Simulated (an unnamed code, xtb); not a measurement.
**Relaxing a trial structure of C2H6Cl2NY**

The starting geometry of this gas-phase singlet is a given trial structure shaken by 0.3 Å.

```xyz
12

C    -0.8191    0.0658    0.9254
C     1.1723   -0.9685   -0.3190
Cl   -1.2130    0.9420   -1.8962
Cl   -1.8079    2.7912    0.6443
N     0.3545    0.3941    0.3306
Y    -0.2638    2.0592   -0.9187
H     0.3225   -1.0580    1.7269
H    -1.2682   -0.7106    0.7793
H    -0.7443    0.5511    1.1787
H     1.9910   -0.0768   -1.1296
H     1.1147   -0.5911   -0.9883
H     1.5223   -0.7217    0.0415
```

Task: One run relaxed it with r2SCAN-D4/def2-SVP. What is a likely outcome?

Result: It ends as a structure given below by its coordinates. Distances that change by over a tenth: C1–Y6 (2.77 → 3.16 Å), C1–H8 (0.91 → 1.11 Å), C1–H9 (0.55 → 1.10 Å), C2–N5 (1.72 → 1.45 Å), C2–H10 (1.46 → 1.10 Å), C2–H11 (0.77 → 1.11 Å), C2–H12 (0.56 → 1.11 Å). Contacts that close: C1–H7 (1.79 → 1.11 Å).

The energy falls by 60.32 eV over 24 steps:

```csv
step,E − E(last) (eV)
1,60.316
4,7.039
6,2.676
9,0.488
11,0.223
14,0.105
16,0.060
19,0.015
21,0.001
24,0.000
```

Final geometry (Å):

```tsv
atom	x (Å)	y (Å)	z (Å)
C	-0.2859	-0.2858	1.3874
C	0.9873	-0.7066	-0.6140
Cl	0.0418	2.4431	-3.1111
Cl	-2.3099	3.2268	0.5923
N	0.0513	0.1764	0.0548
Y	-0.7325	1.9326	-0.8134
H	0.6073	-0.3556	2.0422
H	-0.7541	-1.2918	1.3731
H	-0.9989	0.4023	1.8754
H	1.2277	-0.3342	-1.6257
H	0.5826	-1.7337	-0.7272
H	1.9439	-0.7969	-0.0587
```

From the same start GFN2-xTB reaches the same bonding as this run.

From so rough a start the end depends on the optimiser's path, so another program may land elsewhere. The end wasn't checked by frequencies. Atoms past krypton carry core potentials, without spin–orbit terms. Run with the unnamed code, 2.5 min on 2 threads of Arm Neoverse V2, on a shared host.
